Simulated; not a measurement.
Harmonic frequencies (cm⁻¹) at PBE0-D4/def2-TZVP from the program: 107, 141, 158, 223, 242, 259, 271, 401, 500, 578, 635, 702, 780, 920, 923, 942, 944, 986, 994, 1027, 1077, 1125, 1154, 1218, 1268, 1286, 1344, 1402, 1406, 1488, 1491, 2204, 2208, 2217, 2568, 2647, 2899, 3030, 3030, 3051, 3096, 3112.

Each molecule was computed in one conformer, which needn't be the lowest.

Q: Which molecule is it?
A. `B[Si](C)(C)C`
B. `CCBC[SiH3]`
C. `CBCC[SiH3]`
D. `BCC(C)[SiH3]`

A: D.

Wall-clock times of runs on species here: PBE0-D4/def2-TZVP vibrational analysis (4 runs), 2.5 to 5.3 min each. They ran on 4 threads of various Arm Neoverse and Intel Xeon processors. Shared hosts; development build.
